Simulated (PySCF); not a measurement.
Two species compared at the same levels of theory.

First species: 2,3-dihydrothiophene, C4H6S.
SMILES: `C1=CSCC1`

Second species: C5H12P2.
Numbering: `[CH3:1]/[CH:2]=[P:3]/[CH2:4][P:5]([CH3:6])[CH3:7]` (hydrogens: H8, H9, H10 on C1; H11 on C2; H12, H13 on C4; H14, H15, H16 on C6; H17, H18, H19 on C7)

Levels: CAM-B3LYP/def2-SVPD for dipole moment, HOMO energy, LUMO energy, HOMO–LUMO gap, static isotropic polarisability and electronic spatial extent ⟨r²⟩ about the centre of nuclear charge; TDDFT CAM-B3LYP/def2-SVPD for lowest singlet excitation; TDA CAM-B3LYP/def2-SVPD for lowest triplet excitation (Tamm–Dancoff); GFN2-xTB for rotational constant A and rotational constant C. Geometries: GFN2-xTB. All species are isolated and taken at one optimised geometry, non-relativistic unless stated. Electronic properties by PySCF.

Dipoles, sizes and rotational constants follow the conformer. The torsions of the flexible species, by atom-mapped SMILES:
- `[CH3:1]/[CH:2]=[P:3]/[CH2:4][P:5]([CH3:6])[CH3:7]`: C2–P3–C4–P5 60°, P3–C4–P5–C6 171°

Values for the first species:

- Dipole moment: 1.72 D
- HOMO energy: -7.06 eV
- LUMO energy: 1.30 eV
- HOMO–LUMO gap: 8.36 eV
- Lowest singlet excitation: 4.83 eV
- Lowest triplet excitation (Tamm–Dancoff): 3.68 eV
- Static isotropic polarisability: 64.2 au
- Electronic spatial extent ⟨r²⟩ about the centre of nuclear charge: 457 bohr²
- Rotational constant A: 6.911 GHz
- Rotational constant C: 2.918 GHz

Problem. Estimate the same properties for the second species, and the change in each.

Solution. 
```
                                                         property      first      second  second less first
                                                    dipole moment     1.72 D      0.96 D            -0.76 D
                                                      HOMO energy   -7.06 eV    -7.83 eV           -0.77 eV
                                                      LUMO energy    1.30 eV    -0.23 eV           -1.53 eV
                                                    HOMO–LUMO gap    8.36 eV     7.60 eV           -0.76 eV
                                        lowest singlet excitation    4.83 eV     4.63 eV           -0.20 eV
                         lowest triplet excitation (Tamm–Dancoff)    3.68 eV     2.66 eV           -1.02 eV
                                  static isotropic polarisability    64.2 au    115.2 au           +51.0 au
electronic spatial extent ⟨r²⟩ about the centre of nuclear charge  457 bohr²  1523 bohr²        +1066 bohr²
                                            rotational constant A  6.911 GHz   3.420 GHz         -3.491 GHz
                                            rotational constant C  2.918 GHz   0.855 GHz         -2.063 GHz
```

On the first: The dipole equals about 5.7 × 10⁻³⁰ C·m (1 D = 3.33564 × 10⁻³⁰ C·m). The 8 singlets span 4.83 to 7.10 eV, and their oscillator strengths add up to 0.20.

On the second: The vertical singlet–triplet gap S1 − T1 is 1.97 eV (TDDFT singlet less Tamm–Dancoff triplet; S1: HOMO−2→LUMO, weight 0.59; T1: HOMO−1→LUMO, weight 0.73). The dipole matches unit charges of opposite sign 0.20 Å apart (1 e·Å = 4.8032 D).

Of two timed runs behind this (TDDFT CAM-B3LYP/def2-SVPD; inputs of 11 to 19 atoms), the shorter needed 15 s of wall time and the longer 2.5 min, on one thread (processor not recorded).
